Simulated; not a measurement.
Species: the einsteinium ion Es2+. Configuration: [Xe] 4f14 5d10 5f11 6p6 7p2 (not the ground configuration). Method: Dirac Kohn-Sham, PBE, spin-unpolarised, spherical densities, finite nucleus; open shells are shared between the two j in proportion to 2j + 1; Fermi nuclear charge, rms radius 5.85 fm (estimated from 0.836 A^(1/3) + 0.57 fm); computed with a radial shooting solver on a logarithmic mesh with Libxc functionals.

Normalised radial functions P(r) = r R(r) (large component), r in bohr:

r,5d5/2,6p1/2,5f5/2
0.0009588,0.0000,0.0168,0.0000
0.001125,0.0000,0.0193,0.0000
0.00132,0.0000,0.0222,0.0000
0.00155,0.0001,0.0255,0.0000
0.001818,0.0001,0.0295,0.0000
0.002134,0.0002,0.0341,0.0000
0.002504,0.0003,0.0395,0.0000
0.002939,0.0005,0.0459,0.0000
0.003449,0.0007,0.0534,0.0000
0.004047,0.0012,0.0622,0.0000
0.004749,0.0018,0.0725,0.0000
0.005573,0.0028,0.0843,0.0000
0.006593,0.0044,0.0984,0.0001
0.007737,0.0067,0.1136,0.0001
0.009079,0.0103,0.1301,0.0002
0.01065,0.0156,0.1475,0.0003
0.0125,0.0234,0.1649,0.0006
0.01467,0.0348,0.1807,0.0010
0.01722,0.0511,0.1929,0.0017
0.02021,0.0739,0.1986,0.0029
0.02371,0.1052,0.1944,0.0049
0.02783,0.1469,0.1763,0.0082
0.03265,0.2003,0.1407,0.0136
0.03832,0.2656,0.0854,0.0222
0.04497,0.3405,0.0113,0.0356
0.05277,0.4189,-0.0763,0.0559
0.06193,0.4896,-0.1656,0.0855
0.07267,0.5356,-0.2384,0.1272
0.08528,0.5352,-0.2722,0.1831
0.1001,0.4659,-0.2463,0.2536
0.1174,0.3122,-0.1500,0.3359
0.1378,0.0752,0.0066,0.4222
0.1617,-0.2170,0.1869,0.4985
0.1898,-0.5063,0.3319,0.5454
0.2227,-0.7121,0.3772,0.5405
0.2614,-0.7536,0.2814,0.4633
0.3067,-0.5812,0.0537,0.3037
0.36,-0.2045,-0.2356,0.0672
0.4224,0.2992,-0.4736,-0.2214
0.4957,0.8038,-0.5498,-0.5214
0.5817,1.1785,-0.4070,-0.7842
0.6826,1.3362,-0.0728,-0.9669
0.8011,1.2682,0.3493,-1.0461
0.9401,1.0377,0.7285,-1.0242
1.112,0.7260,0.9704,-0.9167
1.305,0.4504,1.0129,-0.7658
1.531,0.2430,0.8971,-0.5970
1.797,0.1126,0.6874,-0.4336
2.109,0.0440,0.4574,-0.2918
2.475,0.0142,0.2632,-0.1808
2.904,0.0037,0.1298,-0.1022
3.408,0.0007,0.0542,-0.0523
4,0.0001,0.0187,-0.0237
4.694,0.0000,0.0051,-0.0092
5.508,0.0000,0.0011,-0.0029
6.464,0.0000,0.0002,-0.0008
7.585,0.0000,0.0000,-0.0002
8.901,0.0000,0.0000,0.0000
10.45,0.0000,0.0000,0.0000
12.26,0.0000,0.0000,0.0000

5d5/2: eigenvalue -154.83 eV, 2 radial nodes at r = 0.144, 0.385 bohr, <r> = 0.770 bohr, 90 % of the charge inside 1.12 bohr. 6p1/2: eigenvalue -62.441 eV, 4 radial nodes at r = 0.0460, 0.137, 0.316, 0.702 bohr, <r> = 1.38 bohr, 90 % of the charge inside 1.98 bohr. 5f5/2: eigenvalue -33.779 eV, 1 radial node at r = 0.374 bohr, <r> = 1.06 bohr, 90 % of the charge inside 1.67 bohr.

The run behind this took 0.28 s (wall time) on one thread (processor not recorded).
